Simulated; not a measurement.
CH6FNOSi2 can be A, `N[Si]1(F)CO[SiH2]1`, or B, `O[Si@@]1([SiH3])N[C@H]1F`.

Computed with an electronic-structure code on PBE0-D4/def2-TZVP structures; ΔE is electronic, products minus reactants. CBS: MP2 limit from def2 TZ/QZ plus the TZ coupled-cluster correction, frozen cores. Functionals use def2-TZVPP. B3LYP here is the variant with VWN-RPA as its local correlation; programs differ in this. Each species was taken in one conformer, which may not be the lowest.

(1) Which isomer does CCSD(T)/CBS put lower? Give the gap. (Estimate.)

(2) Give E(B) − E(A) in kcal/mol with MP2/def2-TZVPP, B3LYP, PBE0-D4, CCSD/def2-TZVPP, PBE-D4, HF/def2-TZVPP, ωB97M-V. (An estimate is asked.)

Largest T1 diagnostic: 0.014.

Answers

(1) The program gave: A, by 58.2 kcal/mol.

(2) The program gave: MP2/def2-TZVPP 58.9, B3LYP 55.2, PBE0-D4 54.4, CCSD/def2-TZVPP 58.0, PBE-D4 51.8, HF/def2-TZVPP 60.0, ωB97M-V 56.9. None reverses the order clearly.

The D4 term adds +0.7 kcal/mol with B3LYP and +0.4 kcal/mol with PBE0; it sums over pairs of atoms, weighted by their polarisabilities, and B3LYP, whose exchange is more repulsive, gets the larger term. In def2-TZVPP, CCSD(T) changes the Hartree–Fock value by −2.8 kcal/mol (the triples alone add −0.7 kcal/mol) and MP2 changes it by −1.2 kcal/mol.

Wall times of runs on species here (12 atoms): PBE-D4/def2-TZVPP single point (2 runs), 3.2 to 3.7 s each; PBE0-D4/def2-TZVP relaxation (2 runs), 27 to 41 s each. They ran on one NVIDIA H100 GPU, with 2 threads of AMD EPYC 7R13. The hosts and some GPUs were shared with other jobs. The program was a development build.
